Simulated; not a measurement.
`[NH2][Al]([AlH2])[GaH2]` + CH₄ → `[CH3][Al]([NH2])[AlH2]` + `[GaH3]` at 400 K and 1 bar (formal exchange of groups at the Al–Ga bond).

Calculated with an electronic-structure code (gas phase, PBE0-D4/def2-TZVP geometries, no zero-point term in ΔE). CBS: MP2 limit from def2 TZ/QZ plus the TZ coupled-cluster correction, frozen cores. This one scheme is used for every species. For Ga outer-core shells are correlated without core-valence functions, which leaves a few kJ/mol of doubt a bond. Scalar relativity is left out up to krypton. One conformer a species, not always the lowest.

```
                  species  CCSD(T)/CBS energy (Eh)  H − E (kJ/mol)  S (J/(mol·K))
`[NH2][Al]([AlH2])[GaH2]`              -2466.27917           180.3          457.6
                      CH₄                -40.46206           131.3          197.2
 `[CH3][Al]([NH2])[AlH2]`               -581.02251           235.1          426.8
                 `[GaH3]`              -1925.70545            64.2          231.8
```

H − E and S are ideal-gas, rigid-rotor, harmonic terms from PBE0-D4/def2-TZVP, for one conformer and one mirror image of each species. 1 Eh = 2625.50 kJ/mol, R = 8.31446 J/(mol·K).

Q: By hand: ΔE, ΔH, ΔS and ΔG.

A: ΔE = (-581.02251) + (-1925.70545) − (-2466.27917) − (-40.46206) = 0.01327 Eh = 34.8 kJ/mol. Δ(H − E) = 235.1 + 64.2 − 180.3 − 131.3 = -12.3, so ΔH = 22.5 kJ/mol. ΔS = 426.8 + 231.8 − 457.6 − 197.2 = 3.8 J/(mol·K). ΔG = 22.5 − 400 × (3.8)/1000 = 21.0 kJ/mol.

Q: By hand: the equilibrium constant, and the temperature at which ΔG would vanish if ΔH and ΔS stayed fixed.

A: log₁₀ K = −ΔG/(RT ln 10) = -2.7. ΔG = 0 at ΔH/ΔS = 5921 K, far beyond where these terms or the molecules hold.

The number of gas molecules stays the same, so ΔS is small and ΔH decides. A doubt of 5 kJ/mol in ΔE shifts log₁₀ K by 0.7 here. Other conformers and mirror images would add mixing entropy, several J/(mol·K) or more a flexible species. Modes under 60 cm⁻¹, often nearly free rotors, make the harmonic entropy too high. These are equilibria of isolated gas molecules and say nothing of rates. Largest T1 diagnostic: 0.014 (customary marks: 0.02 for closed shells, 0.045 for open ones).

Wall times of runs on species here (4 to 11 atoms): PBE0-D4/def2-TZVP relaxation (4 runs), 0.85 to 96 s each; PBE0-D4/def2-TZVP vibrational analysis (4 runs), 1.7 s to 2.6 min each. They ran on 2 to 4 threads of Arm Neoverse V1 or Arm Neoverse V2 (where recorded). Some hosts were shared, so the times are rough. The program was a development build.
